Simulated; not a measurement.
`[CH3][In]([SH])[SH]` + HCl → `[SH][In]([SH])[Cl]` + CH₄  (ligand exchange at the In–C bond)

Calculated with an electronic-structure code (gas phase, PBE0-D4/def2-TZVP geometries, no zero-point term in ΔE). CCSD(T)/CBS is the MP2 limit (def2-TZVPP, def2-QZVPP) plus CCSD(T) − MP2 in def2-TZVPP, frozen cores. This one scheme is used for every species. Functionals use def2-TZVPP. Elements past krypton have def2 core potentials. For In outer-core shells are correlated without core-valence functions, which leaves a few kJ/mol of doubt a bond. One conformer a species, not always the lowest.

```csv
level,ΔE (eV)
BLYP-D4,-1.40
PBE0-D4,-1.38
ωB97X-V,-1.40
PBE,-1.35
BLYP,-1.41
HF/def2-SVP,-1.68
SCS-MP2/def2-QZVPP,-1.38
MP2/CBS(def2),-1.37
```

Question: What does CCSD(T)/CBS give? (Best estimate.)

Answer: the program gave: -1.36 eV. The listed levels differ from it by -0.04, -0.02, -0.04, 0.01, -0.05, -0.32, -0.02, -0.01 eV.

Question: What do rigid-rotor, harmonic-oscillator terms from PBE0-D4/def2-TZVP frequencies (298.15 K, 1 bar) make of the CCSD(T)/CBS value? (Best estimate.)

Answer: Computed: ΔZPE = +0.10 eV, ΔH = -1.28 eV, ΔS = -24 J/(mol·K), ΔG = -1.20 eV. Modes under 50 cm⁻¹ make the entropy rough.

Largest T1 diagnostic among the species: 0.013.

From BLYP to BHLYP (50 % exact exchange), in def2-TZVPP and without D4, ΔE moves by −0.09 eV. In def2-TZVPP, CCSD(T) changes the Hartree–Fock value by +0.30 eV (the triples alone add +0.02 eV) and MP2 changes it by +0.29 eV.

CCSD(T)/CBS has its own doubt, a few kJ/mol and more with outer-core shells, so smaller differences from it don't rank the levels.

Wall-clock times of runs on species here (2 to 9 atoms): BLYP-D4/def2-TZVPP single point (4 runs), 0.2 to 2.9 s each; PBE0-D4/def2-TZVP vibrational analysis (4 runs), 1.5 s to 4 min each. They ran on 2 to 4 threads of Intel Xeon Platinum 8375C (where recorded). Some hosts were shared, and the program was a development build.
